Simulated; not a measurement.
All-electron atom: neutral tantalum in [Xe] 4f14 5d4 6s1 (not the ground configuration).

All-electron calculation, Dirac Kohn-Sham, PBEsol, spin-unpolarised, spherical densities, point nucleus; open shells fill j = l - 1/2 first. Program: a radial shooting solver on a logarithmic mesh with Libxc functionals.

Energy parts (eV):
| part | energy |
|---|---|
| total | -425074.46 |
| kinetic | 477247.25 |
| electron-nucleus | -1060583.20 |
| Hartree | 166771.16 |
| exchange-correlation | -8509.68 |

Orbitals (lengths in bohr, moments of r in powers of bohr; <r^-3> diverges for s and p1/2):
| orbital | occ. | eigenvalue (eV) | <1/r> | <r^-3> | <r^2> |
|---|---|---|---|---|---|
| 1s1/2 | 2 | -67252.17 | 85.45 | - | 0.0004788 |
| 2s1/2 | 2 | -11545.25 | 20.75 | - | 0.007318 |
| 2p1/2 | 2 | -11033.59 | 20.71 | - | 0.005235 |
| 2p3/2 | 4 | -9764.001 | 17.50 | 15570 | 0.006438 |
| 3s1/2 | 2 | -2642.711 | 7.612 | - | 0.04789 |
| 3p1/2 | 2 | -2415.434 | 7.527 | - | 0.04400 |
| 3p3/2 | 4 | -2142.150 | 6.697 | 3500 | 0.05063 |
| 3d3/2 | 4 | -1758.494 | 6.590 | 603.9 | 0.03934 |
| 3d5/2 | 6 | -1698.957 | 6.393 | 516.1 | 0.04116 |
| 4s1/2 | 2 | -536.6810 | 3.196 | - | 0.2379 |
| 4p1/2 | 2 | -443.0485 | 3.085 | - | 0.2459 |
| 4p3/2 | 4 | -380.0288 | 2.796 | 807.1 | 0.2820 |
| 4d3/2 | 4 | -226.2237 | 2.579 | 121.4 | 0.3097 |
| 4d5/2 | 6 | -214.6469 | 2.509 | 101.6 | 0.3235 |
| 5s1/2 | 2 | -70.6652 | 1.221 | - | 1.370 |
| 5p1/2 | 2 | -43.6361 | 1.086 | - | 1.708 |
| 5p3/2 | 4 | -34.9529 | 0.9818 | 108.5 | 2.034 |
| 4f5/2 | 6 | -23.5229 | 2.018 | 17.76 | 0.5141 |
| 4f7/2 | 8 | -21.5414 | 1.986 | 16.91 | 0.5340 |
| 6s1/2 | 1 | -4.8603 | 0.3713 | - | 13.30 |
| 5d3/2 | 4 | -2.7242 | 0.5770 | 5.707 | 7.029 |
| 5d5/2 | 0 | -2.2124 | 0.5452 | 4.408 | 8.026 |
| 6p1/2 | 0 | -1.3992 | 0.2607 | - | 27.87 |
| 6p3/2 | 0 | -1.0272 | 0.2322 | 4.504 | 35.15 |

The highest occupied level is 5d3/2 at -2.724 eV. Summed over all electrons, <r^2> = 69.18 bohr^2, which gives a Langevin (diamagnetic) susceptibility term of -54.8 x 10^-6 cm^3/mol.

Cost: the calculation behind this took 0.3 s of wall time on one thread (processor not recorded).
